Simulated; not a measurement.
Harmonic frequencies (cm⁻¹) at PBE0-D4/def2-TZVP from the program: 32, 89, 133, 263, 375, 486, 573, 598, 660, 670, 727, 754, 889, 1053, 1158, 1197, 1218, 1332, 1439, 1446, 1472, 2615, 3045, 3057, 3113, 3124, 3152.

**Question.** Which molecule is it?
A. `[SiH3]C1C=CS1`
B. `[CH3][Ga]1[BH]O[CH2]1`
C. `[BH]1CO[CH2][GaH]1`
D. `B[CH2][Ga]1[CH2][O]1`

**Answer.** B.

Wall times of runs on species here: PBE0-D4/def2-TZVP vibrational analysis (4 runs), 1.7 to 3.1 min each. They ran on 4 threads of various Arm Neoverse and Intel Xeon processors. Shared hosts; development build.
